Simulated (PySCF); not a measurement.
Species: Sn(PMe2)H3, C2H9PSn.
SMILES: `[H][Sn]([H])([H])[P](C)C`

The closed-shell ground state was solved at several levels (PySCF, density fitting, gas phase). Isolated species at its PBE0-D3(BJ)/def2-SVP geometry, gas phase. Atoms past krypton carry effective core potentials; spin–orbit coupling is left out.

| level | basis functions | HOMO (eV) | LUMO (eV) | gap (eV) | dipole (D) |
| --- | --- | --- | --- | --- | --- |
| B3LYP/pcSseg-1 (def2-TZVP on Sn) | 153 | -6.29 | -0.42 | 5.87 | 1.24 |
| PBE0/pcSseg-1 (def2-TZVP on Sn) | 153 | -6.48 | -0.18 | 6.30 | 1.29 |

**Question.** What might wB97X-D/def2-SVPD (168 basis functions) give for the same quantities?

**Answer.** HOMO -8.21 eV, LUMO 1.31 eV, gap 9.52 eV, dipole 1.33 D.

**Question.** Over all these levels, which gives the widest orbital gap and which the narrowest?

**Answer.** wB97X-D/def2-SVPD (range-separated hybrid) has the widest, 9.52 eV, and B3LYP/pcSseg-1 (def2-TZVP on Sn) (global hybrid, 20 % exact exchange) the narrowest, 5.87 eV. Functional and basis both differ between the two, so the spread mixes both effects.

**Question.** How far do the dipole and the HOMO energy spread over the levels?

**Answer.** The dipole runs from 1.24 to 1.33 D (mean 1.29 D) and the HOMO from -8.21 to -6.29 eV.

Wall time of the runs with 13 atoms in the input: PBE0/pcSseg-1 Sn:def2-TZVP NMR shielding, 21 s; B3LYP/pcSseg-1 Sn:def2-TZVP NMR shielding, 22 s; TDDFT wB97X-D/def2-SVPD, 56 s. They ran on one thread (processor not recorded). The times give a sense of scale, and aren't a controlled comparison.
